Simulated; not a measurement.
The same group exchange along the group B, Al, Ga.

Gas-phase electronic energies from the program, PBE0-D4/def2-TZVP geometries. CBS: MP2 limit from def2 TZ/QZ plus the TZ coupled-cluster correction, frozen cores. This one scheme is used for every species. DFT in def2-TZVPP. For Ga outer-core shells are correlated without core-valence functions, which leaves a few kJ/mol of doubt a bond. Scalar relativity is left out up to krypton. One conformer a species, not always the lowest.

```json
{"reaction": "`BO[SiH3]` + `FC1=CCC1` → `FBO[SiH3]` + `C1=CCC1`", "B97M-V (kJ/mol)": "-215", "CCSD(T)/def2-SVP (kJ/mol)": "-221", "revPBE-D4 (kJ/mol)": "-201", "r2SCAN-D4 (kJ/mol)": "-212"}
{"reaction": "`[AlH2][O][SiH3]` + `FC1=CCC1` → `[F][AlH][O][SiH3]` + `C1=CCC1`", "B97M-V (kJ/mol)": "-232", "CCSD(T)/def2-SVP (kJ/mol)": "-241", "revPBE-D4 (kJ/mol)": "-230", "r2SCAN-D4 (kJ/mol)": "-243"}
{"reaction": "`[SiH3][O][GaH2]` + `FC1=CCC1` → `[F][GaH][O][SiH3]` + `C1=CCC1`", "B97M-V (kJ/mol)": "-138", "CCSD(T)/def2-SVP (kJ/mol)": "-155", "revPBE-D4 (kJ/mol)": "-138", "r2SCAN-D4 (kJ/mol)": "-145"}
```

(1) Give the CCSD(T)/CBS values in the same order. (Estimate.)

Largest T1 diagnostic: 0.014, for `[F][GaH][O][SiH3]`.

Results:

(1) The program gave: -220, -258, -158 kJ/mol.

Wall-clock times of runs on species here: PBE0-D4/def2-TZVP vibrational analysis (8 runs), 22 s to 5 min each. They ran on 2 to 4 threads of various AMD EPYC, Arm Neoverse and Intel Xeon processors (where recorded), plus one NVIDIA H100 GPU for one of the runs. Some shared hosts and GPUs; development build.
